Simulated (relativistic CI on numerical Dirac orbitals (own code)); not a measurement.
## Energy levels of W¹¹⁺

These numbers are calculated, not measured: Dirac-Coulomb-Breit CI, orbitals from a KLI potential per configuration, a model potential for QED, unscaled Slater integrals (own radial code, finite nucleus).

Configurations in the expansion (outside the closed core [Kr] 4d10): 4f13.5s2.5p2, 4f12.5s2.5p3, 4f14.5s2.5p, 4f13.5s.5p3, 4f14.5s.5p2, 4f13.5s2.5p.5d, 4f12.5s.5p4, 4f14.5s2.5d, 4f14.5p3, 4f13.5s.5p2.5d, 4f13.5s2.5p.5f, 4f12.5s2.5p2.5d, 4f14.5s2.6s, 4f11.5s2.5p3.6s, 4f13.5s2.5p.5g, 4f13.5s2.5p.6s, 4f13.5s.5p2.5f, 4f14.5p2.5d, 4f14.5s.5p.6p, 4f12.5s2.5p2.6s, 4f14.5s.5p.5f, 4f13.5s2.5p.6p, 4f13.5s.5p2.5g, 4f14.5s2.5g, 4f14.5p2.6s, 4f13.5p4, 4f12.5p5, 4f13.5s2.5d2, 4f14.5s.5d2, 4f13.5s.5d3, 4f14.5s.5p.5d, 4f14.5p.5d2, 4f14.5s.5p.6s, 4f14.5s.5d.6s, 4f14.5p.5d.6s, 4f14.5s2.6p, 4f14.5s.5d.6p, 4f14.5s2.5f, 4f14.5s.5d.5f, 4f13.5s2.5f2, 4f14.5s.5f2, 4f13.5s.5d.5f2, 4f13.5s2.5d.6s, 4f13.5s.5d2.6s. Double excitations out of closed p, d and f shells are left out; levels of such configurations are missing from the list, as are those of other unlisted configurations, and high levels can miss mixing partners. Some configurations lack a partner that the ground configuration has and come out too high, among them 4f12.5s2.5p2.5d, 4f12.5s2.5p2.6s, 4f13.5s.5p2.5f, 4f13.5s.5p2.5g.

| No. | Configuration | Term | J | E (cm⁻¹) | % | Landé g | Lifetime (s) | jj configuration (%) |
| --- | --- | --- | --- | --- | --- | --- | --- | --- |
| 1 | 4f13.5s2.5p2 | 2F° | 7/2 | 0.0 | 30 | 1.150 |  | 4f7/2^7 5p1/2^2 (96) |
| 2 | 4f14.5s2.5p | 2P° | 1/2 | 6515.7 | 96 | 0.663 |  | 5p1/2 (96) |
| 3 | 4f13.5s2.5p2 | 4G° | 5/2 | 20534.5 | 32 | 0.855 | 5.92e-03 | 4f5/2^5 4f7/2^8 5p1/2^2 (95) |
| 4 | 4f13.5s2.5p2 | 4F° | 9/2 | 84054.8 | 63 | 1.267 | 1.29e-04 | 4f7/2^7 5p1/2 5p3/2 (95) |
| 5 | 4f13.5s2.5p2 | 2P° | 3/2 | 90698.5 | 43 | 1.210 | 3.41e-04 | 4f7/2^7 5p1/2 5p3/2 (57) |
| 6 | 4f13.5s2.5p2 | 2F° | 5/2 | 91373.8 | 41 | 1.004 | 1.13e-04 | 4f7/2^7 5p1/2 5p3/2 (87) |
| 7 | 4f13.5s2.5p2 | 4F° | 3/2 | 96604.9 | 75 | 0.542 | 1.46e-04 | 4f5/2^5 4f7/2^8 5p1/2 5p3/2 (91) |
| 8 | 4f13.5s2.5p2 | 2G° | 7/2 | 97041.8 | 42 | 1.094 | 1.02e-04 | 4f7/2^7 5p1/2 5p3/2 (95) |
| 9 | 4f13.5s2.5p2 | 2H° | 11/2 | 99853.7 | 58 | 1.158 | 4.50e-03 | 4f7/2^7 5p1/2 5p3/2 (92) |
| 10 | 4f13.5s2.5p2 | 2D° | 5/2 | 101981.1 | 70 | 1.189 | 1.53e-03 | 4f7/2^7 5p1/2 5p3/2 (88) |
| 11 | 4f13.5s2.5p2 | 2F° | 7/2 | 105816.3 | 55 | 1.217 | 8.63e-04 | 4f7/2^7 5p1/2 5p3/2 (84) |
| 12 | 4f13.5s2.5p2 | 2G° | 9/2 | 106559.8 | 48 | 1.136 | 6.00e-04 | 4f7/2^7 5p1/2 5p3/2 (77) |
| 13 | 4f13.5s2.5p2 | 4G° | 7/2 | 111566.3 | 40 | 1.066 | 9.94e-05 | 4f5/2^5 4f7/2^8 5p1/2 5p3/2 (95) |
| 14 | 4f13.5s2.5p2 | 4G° | 5/2 | 114065.9 | 50 | 0.785 | 1.18e-04 | 4f5/2^5 4f7/2^8 5p1/2 5p3/2 (81) |
| 15 | 4f12.5s2.5p3 | 4I° | 15/2 | 117172.4 | 47 | 1.226 |  | 4f7/2^6 5p3/2 (89) |
| 16 | 4f13.5s2.5p2 | 2P° | 1/2 | 117517.2 | 62 | 0.445 | 2.10e-03 | 4f5/2^5 4f7/2^8 5p1/2 5p3/2 (92) |
| 17 | 4f13.5s2.5p2 | 2H° | 9/2 | 117590.1 | 58 | 0.995 | 3.92e-03 | 4f5/2^5 4f7/2^8 5p1/2 5p3/2 (93) |
| 18 | 4f14.5s2.5p | 2P° | 3/2 | 119518.1 | 61 | 1.265 | 1.34e-04 | 5p3/2 (61) |
| 19 | 4f13.5s2.5p2 | 2G° | 7/2 | 123721.4 | 47 | 0.985 | 2.44e-03 | 4f5/2^5 4f7/2^8 5p1/2 5p3/2 (76) |
| 20 | 4f12.5s2.5p3 | 4G° | 11/2 | 125534.1 | 28 | 1.196 | 6.28e-03 | 4f7/2^6 5p3/2 (85) |
| 21 | 4f13.5s2.5p2 | 2D° | 3/2 | 128195.5 | 62 | 0.913 | 4.19e-04 | 4f5/2^5 4f7/2^8 5p1/2 5p3/2 (84) |
| 22 | 4f13.5s2.5p2 | 2F° | 5/2 | 128200.9 | 33 | 1.035 | 3.65e-04 | 4f5/2^5 4f7/2^8 5p1/2 5p3/2 (77) |
| 23 | 4f12.5s2.5p3 | 4H° | 13/2 | 128978.5 | 49 | 1.214 | 5.24e-02 | 4f7/2^6 5p3/2 (85) |
| 24 | 4f12.5s2.5p3 | 2G° | 9/2 | 129558.7 | 26 | 1.135 | 3.28e-03 | 4f7/2^6 5p3/2 (77) |
| 25 | 4f12.5s2.5p3 | 4F° | 9/2 | 132650.7 | 30 | 1.225 | 1.73e-03 | 4f7/2^6 5p3/2 (68) |
| 26 | 4f12.5s2.5p3 | 4G° | 11/2 | 136125.8 | 29 | 1.198 | 1.67e-02 | 4f7/2^6 5p3/2 (83) |
| 27 | 4f12.5s2.5p3 | 4G° | 7/2 | 136476.8 | 25 | 1.034 | 1.89e-03 | 4f7/2^6 5p3/2 (51) |
| 28 | 4f12.5s2.5p3 | 2F° | 5/2 | 138275.5 | 27 | 0.832 | 2.30e-03 | 4f7/2^6 5p3/2 (69) |
| 29 | 4f12.5s2.5p3 | 4I° | 13/2 | 139834.4 | 34 | 1.121 | 3.43e-03 | 4f5/2^5 4f7/2^7 5p3/2 (94) |
| 30 | 4f12.5s2.5p3 | 4F° | 7/2 | 141399.2 | 21 | 1.190 | 1.71e-03 | 4f5/2^5 4f7/2^7 5p3/2 (62) |
| 31 | 4f12.5s2.5p3 | 4H° | 9/2 | 145712.8 | 26 | 1.039 | 1.37e-03 | 4f5/2^5 4f7/2^7 5p3/2 (71) |
| 32 | 4f12.5s2.5p3 | 6F° | 5/2 | 146189.4 | 23 | 1.102 | 4.76e-03 | 4f5/2^5 4f7/2^7 5p3/2 (46) |
| 33 | 4f12.5s2.5p3 | 4H° | 11/2 | 148434.2 | 29 | 1.119 | 3.45e-03 | 4f5/2^5 4f7/2^7 5p3/2 (84) |
| 34 | 4f12.5s2.5p3 | 4D° | 3/2 | 151126.3 | 32 | 1.097 | 2.27e-03 | 4f7/2^6 5p3/2 (44) |
| 35 | 4f12.5s2.5p3 | 2H° | 11/2 | 151728.4 | 24 | 1.082 | 6.18e-03 | 4f5/2^5 4f7/2^7 5p3/2 (92) |
| 36 | 4f12.5s2.5p3 | 4G° | 7/2 | 151872.7 | 24 | 1.121 | 2.10e-03 | 4f5/2^5 4f7/2^7 5p3/2 (65) |
| 37 | 4f12.5s2.5p3 | 4G° | 5/2 | 153057.2 | 21 | 0.852 | 1.32e-03 | 4f5/2^5 4f7/2^7 5p3/2 (35) |
| 38 | 4f12.5s2.5p3 | 2H° | 9/2 | 153863.7 | 21 | 1.085 | 3.81e-03 | 4f5/2^5 4f7/2^7 5p3/2 (91) |
| 39 | 4f12.5s2.5p3 | 4D° | 1/2 | 155380.3 | 43 | -0.033 | 8.05e-03 | 4f7/2^6 5p3/2 (44) |
| 40 | 4f12.5s2.5p3 | 4F° | 5/2 | 155970.8 | 21 | 1.088 | 1.50e-03 | 4f5/2^5 4f7/2^7 5p3/2 (59) |
| 41 | 4f12.5s2.5p3 | 2F° | 7/2 | 156474.4 | 30 | 0.996 | 1.45e-03 | 4f5/2^5 4f7/2^7 5p3/2 (82) |
| 42 | 4f12.5s2.5p3 | 4G° | 9/2 | 158573.2 | 21 | 1.136 | 3.38e-03 | 4f5/2^5 4f7/2^7 5p3/2 (88) |
| 43 | 4f12.5s2.5p3 | 2G° | 7/2 | 160598.7 | 26 | 1.008 | 2.90e-03 | 4f5/2^5 4f7/2^7 5p3/2 (44) |
| 44 | 4f12.5s2.5p3 | 4F° | 3/2 | 163234.9 | 55 | 0.678 | 9.37e-04 | 4f5/2^5 4f7/2^7 5p3/2 (83) |
| 45 | 4f12.5s2.5p3 | 2D° | 5/2 | 167162.7 | 22 | 1.062 | 1.59e-03 | 4f5/2^4 4f7/2^8 5p3/2 (44) |

Energies count from the lowest computed level; ° marks odd parity; lifetimes are radiative, by E1, M1, E2, M2, E3 decay to levels of this space only; some are left blank where a channel outside the calculation adds to the decay or the decay crosses a small, uncertain gap. Filled j subshells are mostly left out of the jj labels.

The mean weight of the leading LS term, summed over parents, in these 45 levels is 40 %, and that of the leading jj configuration (from the same eigenvectors) 77 %, so jj coupling describes them better and the LS labels are nominal.

At this charge transitions that keep the count of f electrons are usually good to a few per cent. Levels and lines within the n = 5 or 6 shells can be off by up to 10 % or somewhat more, and those that change n by about 2 %, since core polarisation is missing. Levels that differ in their count of f electrons can be misplaced by several ten thousand cm⁻¹, since the correlation energy of f electrons is missing or only estimated; rates across such gaps can be off by orders of magnitude.

LS names give the leading component of a level, which can be under half, so a name can repeat, a term be missing and a line seem to break the LS rules.

Time and hardware: the calculation behind this took 12 s on one thread of Intel Xeon 6975P-C (Granite Rapids). The host was shared with other jobs.
